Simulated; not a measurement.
Consider the ligand exchange at the Si–O bond: `[NH2][In]([SH])[O][SiH3]` + `OC(O)(O)O` → `OC(O)(O)O[SiH3]` + `[NH2][In]([OH])[SH]`.

Computed with an electronic-structure code on PBE0-D4/def2-TZVP structures; ΔE is electronic, products minus reactants. CCSD(T)/CBS adds triple-zeta CCSD(T) − MP2 to the extrapolated MP2 energy (def2 sets, frozen cores). DFT in def2-TZVPP. Elements past krypton have def2 core potentials. For In outer-core shells are correlated without core-valence functions, which leaves a few kJ/mol of doubt a bond. Each species was taken in one conformer, which may not be the lowest.

`[NH2][In]([SH])[O][SiH3]`:

Z-matrix (Å, degrees):
```
Si
O 1 1.624
H 1 1.497 2 111.4
H 1 1.489 2 111.2 3 119.9
H 1 1.489 2 110.5 3 -119.6
In 2 1.986 1 135.1 3 -10.1
S 6 2.358 2 113.1 1 178.1
N 6 2.007 2 115.6 1 -7.9
H 7 1.345 6 91.3 2 -1.3
H 8 1.010 6 116.9 2 156.4
H 8 1.011 6 114.6 2 26.6
```

`OC(O)(O)O`:

Z-matrix (Å, degrees):
```
C
O 1 1.382
O 1 1.382 2 107.3
O 1 1.382 2 113.9 3 -118.6
O 1 1.382 2 107.3 3 122.8
H 2 0.963 1 107.2 3 44.1
H 3 0.963 1 107.2 2 -166.9
H 4 0.963 1 107.2 2 -74.5
H 5 0.963 1 107.2 2 -44.1
```

`OC(O)(O)O[SiH3]`:

Z-matrix (Å, degrees):
```
C
O 1 1.386
O 1 1.378 2 113.1
O 1 1.385 2 107.0 3 -118.9
O 1 1.378 2 108.7 3 118.7
H 2 0.963 1 107.2 3 -74.8
H 3 0.963 1 107.1 2 -67.2
H 4 0.963 1 107.3 2 -38.1
Si 5 1.664 1 123.0 2 159.5
H 9 1.484 5 110.6 1 -77.1
H 9 1.481 5 104.2 1 165.3
H 9 1.481 5 111.7 1 45.6
```

`[NH2][In]([OH])[SH]`:

```xyz
8

N    -1.643    0.334    0.291
In    0.319    0.102   -0.084
O     1.206    1.653   -0.938
S     1.653   -1.752    0.583
H    -2.200   -0.508    0.318
H    -2.107    1.016   -0.294
H     2.156    1.551   -1.019
H     0.616   -2.397    1.143
```

| level | ΔE (kJ/mol) |
| --- | --- |
| PBE-D4 | 21.8 |
| B2PLYP | 26.4 |
| CCSD(T)/def2-TZVPP | 28.1 |
| MP2/def2-QZVPP | 27.2 |

(1) What does CCSD(T)/CBS give? (Estimate.)

Largest T1 diagnostic among the species: 0.015.

## Answers

(1) Computed: +27.3 kJ/mol. The listed levels differ from it by -5.5, -0.9, 0.8, -0.1 kJ/mol.

From PBE to PBE0 (25 % exact exchange), in def2-TZVPP and without D4, ΔE moves by +4.1 kJ/mol. In def2-TZVPP, CCSD(T) changes the Hartree–Fock value by −6.1 kJ/mol (the triples alone add −1.0 kJ/mol) and MP2 changes it by −6.6 kJ/mol.

CCSD(T)/CBS has its own doubt, a few kJ/mol and more with outer-core shells, so smaller differences from it don't rank the levels.

Wall times of runs on species here (8 to 12 atoms): PBE-D4/def2-TZVPP single point (4 runs), 1.8 to 10 s each on 2 to 4 threads; MP2/def2-QZVPP single point (4 runs), 9.5 to 27 s each on 2 to 4 threads, plus one NVIDIA H100 GPU for one of the runs; PBE0-D4/def2-TZVP relaxation (4 runs), 25 s to 1.7 min each on 2 to 4 threads, plus one NVIDIA H100 GPU for one of the runs; CCSD(T)/def2-TZVPP single point (4 runs), 9.6 s to 5.5 min each on 2 to 4 threads, plus one NVIDIA H100 GPU for one of the runs. They ran on various AMD EPYC and Arm Neoverse processors (where recorded). Some hosts and some GPUs were shared, so the times are rough. The program was a development build.
